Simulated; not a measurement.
Species: the thallium ion Tl2+. Configuration: [Xe] 4f14 5d10 6s1.

Method: Dirac Kohn-Sham, LDA (Slater exchange, Perdew-Wang correlation), spin-unpolarised, spherical densities, finite nucleus; Fermi nuclear charge, rms radius 5.4759 fm; computed with a radial shooting solver on a logarithmic mesh with Libxc functionals.

Energy parts (hartree):
part                       energy
total                 -20271.5452
kinetic                23462.1349
electron-nucleus      -51161.5585
Hartree                 7798.1164
exchange-correlation    -370.2380

Orbitals (lengths in bohr, moments of r in powers of bohr; r(max) is where P^2 peaks; r(90%) holds 90 % of the orbital's charge):
| orbital | occ. | eigenvalue (hartree) | <1/r> | r(max) | r(90%) | small-component weight |
|---|---|---|---|---|---|---|
| 1s1/2 | 2 | -3137.788 | 99.28 | 0.01004 | 0.0299 | 9.50e-02 |
| 2s1/2 | 2 | -558.8546 | 24.51 | 0.05841 | 0.107 | 2.19e-02 |
| 2p1/2 | 2 | -536.8567 | 24.48 | 0.04280 | 0.0934 | 2.20e-02 |
| 2p3/2 | 4 | -461.0344 | 19.68 | 0.05040 | 0.105 | 1.94e-02 |
| 3s1/2 | 2 | -133.8720 | 8.989 | 0.1644 | 0.261 | 7.34e-03 |
| 3p1/2 | 2 | -123.8763 | 8.909 | 0.1531 | 0.252 | 7.29e-03 |
| 3p3/2 | 4 | -107.0240 | 7.654 | 0.1685 | 0.275 | 6.54e-03 |
| 3d3/2 | 4 | -90.38459 | 7.556 | 0.1309 | 0.248 | 6.44e-03 |
| 3d5/2 | 6 | -86.78213 | 7.275 | 0.1351 | 0.255 | 6.23e-03 |
| 4s1/2 | 2 | -30.36243 | 3.817 | 0.3696 | 0.562 | 2.52e-03 |
| 4p1/2 | 2 | -26.04767 | 3.710 | 0.3672 | 0.571 | 2.43e-03 |
| 4p3/2 | 4 | -21.94107 | 3.272 | 0.3987 | 0.620 | 2.13e-03 |
| 4d3/2 | 4 | -14.86319 | 3.075 | 0.3903 | 0.647 | 1.93e-03 |
| 4d5/2 | 6 | -14.09681 | 2.975 | 0.3999 | 0.663 | 1.86e-03 |
| 5s1/2 | 2 | -5.47061 | 1.575 | 0.8082 | 1.25 | 6.66e-04 |
| 4f5/2 | 6 | -4.94886 | 2.625 | 0.3552 | 0.740 | 1.49e-03 |
| 4f7/2 | 8 | -4.77968 | 2.587 | 0.3597 | 0.751 | 1.46e-03 |
| 5p1/2 | 2 | -4.01475 | 1.451 | 0.8489 | 1.36 | 5.80e-04 |
| 5p3/2 | 4 | -3.26347 | 1.289 | 0.9277 | 1.50 | 4.87e-04 |
| 5d3/2 | 4 | -1.27840 | 0.9856 | 1.095 | 2.03 | 2.95e-04 |
| 5d5/2 | 6 | -1.19497 | 0.9468 | 1.130 | 2.11 | 2.75e-04 |
| 6s1/2 | 1 | -0.94806 | 0.5650 | 1.997 | 3.26 | 1.04e-04 |

The highest occupied level is 6s1/2 at -25.798 eV. The density falls to 0.001 e/bohr^3 at r = 3.60 bohr. Summed over all electrons, <r^2> = 44.15 bohr^2, which gives a Langevin (diamagnetic) susceptibility term of -35 x 10^-6 cm^3/mol. The electron density at the nucleus is 2.512e+06 e/bohr^3.

Run time: the run behind this took 0.16 s on one thread (processor not recorded).
